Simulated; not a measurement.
Values are calculated unless marked as measured or tabulated.
All-electron atom: Al III in [Ne] 3s1. Code: a radial shooting solver on a logarithmic mesh with Libxc functionals. Model: scalar-relativistic Kohn-Sham, PBEsol, spin-unpolarised, spherical densities, point nucleus.

Local quantities along the radius. ELF = 1/(1 + alpha^2) is the electron localisation function; alpha = (tau - tau_W)/tau_unif compares the Pauli kinetic energy density with that of the uniform gas. tau is taken from the large components.

```
   r/bohr * ELF (the largest magnitude, 1, reaches the edge; | marks zero)
 0.003852 |                                                      *
 0.004343 |                                                      *
 0.004897 |                                                      *
 0.005521 |                                                      *
 0.006225 |                                                      *
 0.007019 |                                                      *
 0.007914 |                                                      *
 0.008923 |                                                      *
  0.01006 |                                                      *
  0.01134 |                                                      *
  0.01279 |                                                      *
  0.01442 |                                                      *
  0.01626 |                                                      *
  0.01833 |                                                      *
  0.02067 |                                                      *
   0.0233 |                                                      *
  0.02607 |                                                      *
  0.02939 |                                                      *
  0.03314 |                                                      *
  0.03736 |                                                      *
  0.04212 |                                                      *
   0.0475 |                                                      *
  0.05355 |                                                      *
  0.06038 |                                                      *
  0.06808 |                                                      *
  0.07676 |                                                     *
  0.08654 |                                                     *
  0.09758 |                                                    *
     0.11 |                                                 *
    0.124 |                                           *
   0.1399 |                                 *
   0.1577 |                      *
   0.1778 |              *
   0.2005 |          *
    0.226 |          *
   0.2548 |              *
   0.2873 |                     *
    0.324 |                              *
   0.3653 |                                     *
   0.4118 |                                          *
   0.4643 |                                             *
   0.5236 |                                              *
   0.5903 |                                               *
   0.6656 |                                              *
   0.7504 |                                            *
   0.8461 |                                         *
    0.954 |                                 *
    1.076 |                    *
    1.203 |         *
    1.356 |   *
    1.529 |  *
    1.724 |    *
    1.944 |               *
    2.192 |                                    *
    2.472 |                                                  *
    2.787 |                                                     *
    3.142 |                                                      *
    3.543 |                                                      *
    3.994 |                                                      *
    4.504 |                                                      *
    5.078 |                                                      *
    5.725 |                                                      *
    6.455 |                                                      *
```

On this mesh the ELF has minima near r = 0.23, 1.5 bohr, which separate the shells, and maxima near 0.59 (0.87).

Self-consistent cycle (total energy in hartree, residual of the potential): 1: -240.008664, 4e+00; 2: -240.830365, 2e+00; 3: -241.275077, 2e-01; 4: -241.277979, 2e-01; 5: -241.280674, 4e-02; 6: -241.280827, 5e-04; 7: -241.280827, 4e-04; 8: -241.280827, 2e-05; 9: -241.280827, 8e-06; 10: -241.280827, 4e-06; 11: -241.280827, 1e-07; 12: -241.280827, 6e-09; 13: -241.280827, 3e-09; 14: -241.280827, 5e-10.

The calculation behind this took 0.08 s of wall time on one thread (processor not recorded).
